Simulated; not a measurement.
Reactions of BClH4OSi (`OB([SiH3])Cl`).

Calculated with an electronic-structure code (gas phase, PBE0-D4/def2-TZVP geometries, no zero-point term in ΔE). CBS: MP2 limit from def2 TZ/QZ plus the TZ coupled-cluster correction, frozen cores. This one scheme is used for every species, atoms too. Functionals use def2-TZVPP. No spin–orbit coupling; open shells (•) take unrestricted orbitals. Spin–orbit coupling would lower the free atoms: a little for B, Cl, O, Si. For Se outer-core shells are correlated without core-valence functions, so the limit isn't a true one: a few kJ/mol of doubt a bond, and 10 to 20 or more in all where bonds break to atoms. Scalar relativity is left out up to krypton. Each species was taken in one conformer, which may not be the lowest.

```json
{"reaction": "`OB([SiH3])Cl` + H₂ → `[SiH3]BCl` + H₂O", "CCSD(T)/CBS(def2) (kJ/mol)": "122"}
{"reaction": "`OB([SiH3])Cl` + `O[Si]O[SiH3]` → `[SiH3]O[Si]O[SiH3]` + `OBCl`", "CCSD(T)/CBS(def2) (kJ/mol)": "-114"}
{"reaction": "`OB([SiH3])Cl` + `OCF` → `OB([SiH3])OCF` + HCl", "CCSD(T)/CBS(def2) (kJ/mol)": "-22"}
{"reaction": "`OB([SiH3])Cl` + `N[SiH3]` → `OB([SiH3])N[SiH3]` + HCl", "CCSD(T)/CBS(def2) (kJ/mol)": "?"}
{"reaction": "`OB([SiH3])Cl` → `[SiH3]OBCl`", "CCSD(T)/CBS(def2) (kJ/mol)": "-104"}
{"reaction": "`OB([SiH3])Cl` + H₂Se → `[SiH3]B(Cl)[SeH]` + H₂O", "CCSD(T)/CBS(def2) (kJ/mol)": "53"}
{"reaction": "`OB([SiH3])Cl` + `NC(O)=S` → `OC(=S)N[SiH3]` + `OBCl`", "CCSD(T)/CBS(def2) (kJ/mol)": "-76"}
{"reaction": "`OB([SiH3])Cl` + CH₃OH → `COB([SiH3])Cl` + H₂O", "CCSD(T)/CBS(def2) (kJ/mol)": "?"}
{"reaction": "`OB([SiH3])Cl` + H₂S → `OB(S)Cl` + SiH₄", "CCSD(T)/CBS(def2) (kJ/mol)": "?"}
{"reaction": "`OB([SiH3])Cl` → B• + Cl• + 4 H• + O• + Si•", "CCSD(T)/CBS(def2) (kJ/mol)": "2752"}
```

Question: Fill in the missing values. (An estimate is asked.)

Answer: The calculation gave: `OB([SiH3])Cl` + `N[SiH3]` → `OB([SiH3])N[SiH3]` + HCl: -19.6 kJ/mol; `OB([SiH3])Cl` + CH₃OH → `COB([SiH3])Cl` + H₂O: -9.8 kJ/mol; `OB([SiH3])Cl` + H₂S → `OB(S)Cl` + SiH₄: -78.5 kJ/mol.

Largest T1 diagnostic: 0.016, for `NC(O)=S`.

Wall times of runs on species here (2 to 13 atoms): PBE0-D4/def2-TZVPP single point (22 runs), 0.05 to 4.2 s each on 2 to 4 threads; CCSD(T)/def2-TZVPP single point (22 runs), 0.1 s to 4.3 min each on 2 to 4 threads, plus one NVIDIA H100 GPU for 3 of the runs; PBE0-D4/def2-TZVP relaxation (22 runs), 0.15 s to 1.9 min each on 2 to 4 threads; PBE0-D4/def2-TZVP vibrational analysis (17 runs), 0.15 s to 3.2 min each on 2 to 4 threads. They ran on various AMD EPYC, Arm Neoverse and Intel Xeon processors (where recorded). Some hosts and some GPUs were shared, and the program was a development build.
